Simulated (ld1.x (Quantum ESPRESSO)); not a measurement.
**Pseudopotential generation for Ga (Z = 31): PAW, BLYP, scalar-relativistic.**

ld1.x (Quantum ESPRESSO) 7.5 was run on this input:

```
&input
   title='Ga', zed=31., rel=1, dft='BLYP', iswitch=3,
   config='[Ar] 3d10 4s1.75 4p1.25',
   nld=3, rlderiv=3.10, eminld=-3.0, emaxld=5.0, deld=0.02
 /
 &inputp
   pseudotype=3, lpaw=.true., tm=.true., lloc=-1, rcloc=1.35,
   nlcc=.true., new_core_ps=.true.,
   which_augfun='PSQ', rmatch_augfun_nc=.true.,
   file_pseudopw='Ga.UPF', file_wfcaegen='ae.wfc', file_wfcncgen='nc.wfc', file_beta='beta', file_chi='chi', file_wfcusgen='us.wfc'
 /
6
4S  1  0   1.75   0.00  1.40  1.55  0.0
4S  1  0   0.00   0.25  1.40  1.55  0.0
4P  2  1   1.25   0.00  2.25  2.85  0.0
4P  2  1   0.00   0.35  2.25  2.85  0.0
3D  3  2  10.00   0.00  1.40  1.60  0.0
3D  3  2   0.00  -1.00  1.40  1.60  0.0
 &test
   configts(1)='3d10 4s1.75 4p1.25'
 /
```

Command:

```bash
ld1.x < Ga.in > Ga.out
```

Output (shortened: banner, matrices, multipoles, cross overlaps and the repeated all-electron block are left out):

```
Program LD1 v.7.5
     --------------------------- All-electron run ----------------------------

     Ga
     scalar relativistic calculation

     atomic number is 31.00
     dft =BLYP   lsd =0 sic =0 latt =0  beta=0.20 tr2=1.0E-14
     Exchange-correlation= BLYP
                           (   1   3   1   3   0   0   0)
     mesh =1205 r(mesh) = 101.09016 a.u. xmin = -7.00 dx = 0.01250
     1 Ry =  13.60569312 eV, c = 137.03599908

     n l     nl                  e(Ry)          e(Ha)          e(eV)
     1 0     1S 1( 2.00)      -752.1276      -376.0638    -10233.2170
     2 0     2S 1( 2.00)       -92.8286       -46.4143     -1262.9975
     2 1     2P 1( 6.00)       -80.8307       -40.4153     -1099.7572
     3 0     3S 1( 2.00)       -10.9004        -5.4502      -148.3076
     3 1     3P 1( 6.00)        -7.2865        -3.6432       -99.1376
     3 2     3D 1(10.00)        -1.4354        -0.7177       -19.5301
     4 0     4S 1( 1.75)        -0.6763        -0.3382        -9.2018
     4 1     4P 1( 1.25)        -0.1991        -0.0996        -2.7092

     final scf error:  2.9E-15 reached in  26 iterations

     Etot =   -3888.539231 Ry,   -1944.269615 Ha,  -52906.271470 eV

     Ekin =    3954.849848 Ry,    1977.424924 Ha,   53808.473375 eV
     Encl =   -9368.932482 Ry,   -4684.466241 Ha, -127470.820239 eV
     Eh   =    1677.226507 Ry,     838.613253 Ha,   22819.829151 eV
     Exc  =    -151.683103 Ry,     -75.841552 Ha,   -2063.753757 eV

     normalization and overlap integrals

     s(1S/1S) =  1.000000  <r> =   0.0486  <r2> =    0.0032  r(max) =   0.0319
     s(2S/2S) =  1.000000  <r> =   0.2179  <r2> =    0.0560  r(max) =   0.1833
     s(2P/2P) =  1.000000  <r> =   0.1907  <r2> =    0.0446  r(max) =   0.1464
     s(3S/3S) =  1.000000  <r> =   0.6519  <r2> =    0.4909  r(max) =   0.5647
     s(3P/3P) =  1.000000  <r> =   0.6792  <r2> =    0.5445  r(max) =   0.5647
     s(3D/3D) =  1.000000  <r> =   0.8104  <r2> =    0.8622  r(max) =   0.5305
     s(4S/4S) =  1.000000  <r> =   2.3205  <r2> =    6.2709  r(max) =   1.8748
     s(4P/4P) =  1.000000  <r> =   3.3793  <r2> =   13.8314  r(max) =   2.4993

     ------------------------ End of All-electron run ------------------------

     --------------------- Generating PAW atomic setup --------------------

      Generating local potential from pseudized AE potential:
      Matching radius rcloc =   1.3500

      Local pseudo, rcloc= 1.338 Estimated cut-off energy=    13.75 Ry

      Computing core charge for nlcc:

       r > 0.31 : true rho core
      Core charge pseudized with two Bessel functions
      Integrated core pseudo-charge :  14.62
      Wfc-us  4S rcutus= 1.554  Estimated cut-off energy=    17.18 Ry
      Wfc-us  4S rcutus= 1.554  Estimated cut-off energy=    18.27 Ry
      Wfc-us  4P rcutus= 2.832  Estimated cut-off energy=     9.48 Ry
      Wfc-us  4P rcutus= 2.832  Estimated cut-off energy=    11.06 Ry
      Wfc-us  3D rcutus= 1.594  Estimated cut-off energy=    46.88 Ry
      Wfc-us  3D rcutus= 1.594  Estimated cut-off energy=    61.67 Ry

     Required augmentation: PSQ   radius:    2.850000

     Q pseudized with Bessel functions
     Expected ecutrho=     218.8369 due to l1=  2   l2=  2

     Estimated PAW energy = -278.386738 Ryd

     ------------------- End of pseudopotential generation -------------------

     Computing logarithmic derivative in   3.11050
     Computing logarithmic derivative in   3.11050
     Computing the partial wave expansion
     R is outside the sphere for l=    0 j= 0.00
     R is outside the sphere for l=    0 j= 0.00
     R is outside the sphere for l=    1 j= 0.00
     R is outside the sphere for l=    1 j= 0.00
     R is outside the sphere for l=    2 j= 0.00
     R is outside the sphere for l=    2 j= 0.00

     ---------------------- Testing the pseudopotential ----------------------

     Ga
     scalar relativistic calculation

     atomic number is 31.00   valence charge is 13.00
     dft = SLA  LYP  B88  BLYP   lsd =0 sic =0 latt =0  beta=0.20 tr2=1.0E-14
     mesh =1205 r(mesh) = 101.09016 xmin = -7.00 dx = 0.01250

     n l     nl             e AE (Ry)        e PS (Ry)    De AE-PS (Ry)
     3 2     3D   1(10.00)       -1.43543       -1.43544        0.00001
     1 0     4S   1( 1.75)       -0.67632       -0.67632        0.00000
     2 1     4P   1( 1.25)       -0.19912       -0.19912        0.00000

     eps = 6.8E-16  iter =  4

     Etot =   -3888.539231 Ry,   -1944.269615 Ha,  -52906.271470 eV
     Etotps =  -278.386753 Ry,    -139.193376 Ha,   -3787.644726 eV

     Ekin =     268.657745 Ry,     134.328872 Ha,    3655.274832 eV
     Encl =    -540.392629 Ry,    -270.196315 Ha,   -7352.416279 eV
     Ehrt =     145.031226 Ry,      72.515613 Ha,    1973.250360 eV
     Ecxc =    -151.683095 Ry,     -75.841547 Ha,   -2063.753639 eV
     (Ecc =     -60.275827 Ry,     -30.137913 Ha,    -820.094401 eV)

     ---------------------- End of pseudopotential test ----------------------
```

Note: ghost state, extra bound levels that the all-electron valence spectrum of the same l lacks: s at -62.8 eV. A true bound ghost makes a file unfit for plane-wave use.

Generation and configuration tests took about 4.8 s on one core of a shared server CPU.

Transferability test of the new file with ld1.x, input:

```
&input
   title='Ga', zed=31., rel=1, dft='BLYP', iswitch=2,
   config='[Ar] 3d10 4s1.75 4p1.25'
 /
 &test
   file_pseudo='Ga.UPF', nconf=8,
   configts(1)='3d10 4s1.75 4p1.25',
   configts(2)='3d10 4s2 4p1',
   configts(3)='3d10 4s2 4p0',
   configts(4)='3d10 4s1 4p0',
   configts(5)='3d10 4s2 4p0.5',
   configts(6)='3d10 4s0 4p0',
   configts(7)='3d9 4s2 4p1',
   configts(8)='3d10 4s1 4p2'
 /
```

```bash
ld1.x < Ga.test.in > Ga.test.out
```

Pseudopotential blocks of its output, shortened (energy terms left out; the distinct warnings before each block abridged to one line each):

```
     ---------------------- Testing the pseudopotential ----------------------

     n l     nl             e AE (Ry)        e PS (Ry)    De AE-PS (Ry)
     3 2     3D   1(10.00)       -1.43543       -1.43544        0.00001
     1 0     4S   1( 1.75)       -0.67632       -0.67632        0.00000
     2 1     4P   1( 1.25)       -0.19912       -0.19912        0.00000

     eps = 6.9E-16  iter =  4

     Etot =   -3888.539231 Ry,   -1944.269615 Ha,  -52906.271470 eV
     Etotps =  -278.386753 Ry,    -139.193376 Ha,   -3787.644725 eV

     ---------------------- End of pseudopotential test ----------------------

          ---------------------- Testing the pseudopotential ----------------------

     n l     nl             e AE (Ry)        e PS (Ry)    De AE-PS (Ry)
     3 2     3D   1(10.00)       -1.39943       -1.39955        0.00013
     1 0     4S   1( 2.00)       -0.65457       -0.65455       -0.00001
     2 1     4P   1( 1.00)       -0.18475       -0.18475       -0.00000

     eps = 4.3E-17  iter =  8

     Etot =   -3888.657604 Ry,   -1944.328802 Ha,  -52907.882016 eV
     Etotps =  -278.505138 Ry,    -139.252569 Ha,   -3789.255439 eV
     dEtot_ae =      -0.118373 Ry
     dEtot_ps =      -0.118385 Ry,   Delta E=       0.000012 Ry

     ---------------------- End of pseudopotential test ----------------------

          ---------------------- Testing the pseudopotential ----------------------

     n l     nl             e AE (Ry)        e PS (Ry)    De AE-PS (Ry)
     3 2     3D   1(10.00)       -2.00887       -2.00859       -0.00028
     1 0     4S   1( 2.00)       -1.20306       -1.20307        0.00002
     2 1     4P   1( 0.00)       -0.66970       -0.66970        0.00001

     eps = 1.2E-16  iter =  9

     Etot =   -3888.240938 Ry,   -1944.120469 Ha,  -52902.212987 eV
     Etotps =  -278.088417 Ry,    -139.044209 Ha,   -3783.585667 eV
     dEtot_ae =       0.298293 Ry
     dEtot_ps =       0.298335 Ry,   Delta E=      -0.000042 Ry

     ---------------------- End of pseudopotential test ----------------------

          ---------------------- Testing the pseudopotential ----------------------

     n l     nl             e AE (Ry)        e PS (Ry)    De AE-PS (Ry)
     3 2     3D   1(10.00)       -2.88906       -2.88839       -0.00067
     1 0     4S   1( 1.00)       -1.93016       -1.93044        0.00028
     2 1     4P   1( 0.00)       -1.31807       -1.31824        0.00017

     eps = 5.0E-15  iter =  8

     Etot =   -3886.679876 Ry,   -1943.339938 Ha,  -52880.973656 eV
     Etotps =  -276.527060 Ry,    -138.263530 Ha,   -3762.342324 eV
     dEtot_ae =       1.859355 Ry
     dEtot_ps =       1.859692 Ry,   Delta E=      -0.000337 Ry

     ---------------------- End of pseudopotential test ----------------------

          ---------------------- Testing the pseudopotential ----------------------

     n l     nl             e AE (Ry)        e PS (Ry)    De AE-PS (Ry)
     3 2     3D   1(10.00)       -1.68178       -1.68174       -0.00004
     1 0     4S   1( 2.00)       -0.91230       -0.91230       -0.00000
     2 1     4P   1( 0.50)       -0.41150       -0.41150       -0.00000

     eps = 2.5E-15  iter =  9

     Etot =   -3888.510085 Ry,   -1944.255042 Ha,  -52905.874919 eV
     Etotps =  -278.357601 Ry,    -139.178800 Ha,   -3787.248097 eV
     dEtot_ae =       0.029146 Ry
     dEtot_ps =       0.029152 Ry,   Delta E=      -0.000006 Ry

     ---------------------- End of pseudopotential test ----------------------

          ---------------------- Testing the pseudopotential ----------------------

     n l     nl             e AE (Ry)        e PS (Ry)    De AE-PS (Ry)
     3 2     3D   1(10.00)       -3.85705       -3.85716        0.00012
     1 0     4S   1( 0.00)       -2.71853       -2.71943        0.00089
     2 1     4P   1( 0.00)       -2.03528       -2.03622        0.00094

     eps = 3.1E-17  iter =  7

     Etot =   -3884.361244 Ry,   -1942.180622 Ha,  -52849.427061 eV
     Etotps =  -274.207640 Ry,    -137.103820 Ha,   -3730.784995 eV
     dEtot_ae =       4.177987 Ry
     dEtot_ps =       4.179113 Ry,   Delta E=      -0.001126 Ry

     ---------------------- End of pseudopotential test ----------------------

          Warning: n=3, l=2 expected 0 nodes, found 1
     ---------------------- Testing the pseudopotential ----------------------

     n l     nl             e AE (Ry)        e PS (Ry)    De AE-PS (Ry)
     3 2     3D   1( 9.00)       -2.70418       -2.74412        0.03994  !
     1 0     4S   1( 2.00)       -1.41735       -1.41688       -0.00047
     2 1     4P   1( 1.00)       -0.81272       -0.81477        0.00205

     eps = 7.0E-15  iter = 19

     Etot =   -3886.630766 Ry,   -1943.315383 Ha,  -52880.305488 eV
     Etotps =  -276.459791 Ry,    -138.229896 Ha,   -3761.427078 eV
     dEtot_ae =       1.908464 Ry
     dEtot_ps =       1.926962 Ry,   Delta E=      -0.018497 Ry

     ---------------------- End of pseudopotential test ----------------------

          ---------------------- Testing the pseudopotential ----------------------

     n l     nl             e AE (Ry)        e PS (Ry)    De AE-PS (Ry)
     3 2     3D   1(10.00)       -1.53630       -1.53584       -0.00047
     1 0     4S   1( 1.00)       -0.73574       -0.73578        0.00004
     2 1     4P   1( 2.00)       -0.23861       -0.23862        0.00001

     eps = 1.4E-15  iter =  7

     Etot =   -3888.173704 Ry,   -1944.086852 Ha,  -52901.298226 eV
     Etotps =  -278.021182 Ry,    -139.010591 Ha,   -3782.670882 eV
     dEtot_ae =       0.365527 Ry
     dEtot_ps =       0.365571 Ry,   Delta E=      -0.000044 Ry

     ---------------------- End of pseudopotential test ----------------------
```
